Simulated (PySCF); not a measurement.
fluoromethane (CH3F), singlet, geometry from GFN2-xTB.

PySCF was given this input:
```python
from pyscf import gto, scf, dft, solvent

mol = gto.Mole()
mol.atom = '''
    C    -0.613253    0.109706    0.058340
    F     0.723739   -0.129472   -0.068851
    H    -0.887410   -0.048861    1.101904
    H    -0.802105    1.141551   -0.239927
    H    -1.144622   -0.585684   -0.592360
'''
mol.basis = 'def2-svpd'
mol.charge = 0
mol.spin = 0
mol.verbose = 3
mol.build()

mf = dft.RKS(mol)
mf.xc = 'pbe'
mf.kernel()
mf.analyze()
```

**Question.** What does this run give for the number of basis functions, HOMO energy, total energy, nuclear repulsion energy, dipole moment?

**Answer.** 
The number of basis functions is 67 and the HOMO energy comes out as -8.06 eV. The total energy is -139.4900 Eh and the nuclear repulsion energy comes out as 37.7337 Eh. The dipole moment is 1.68 D.
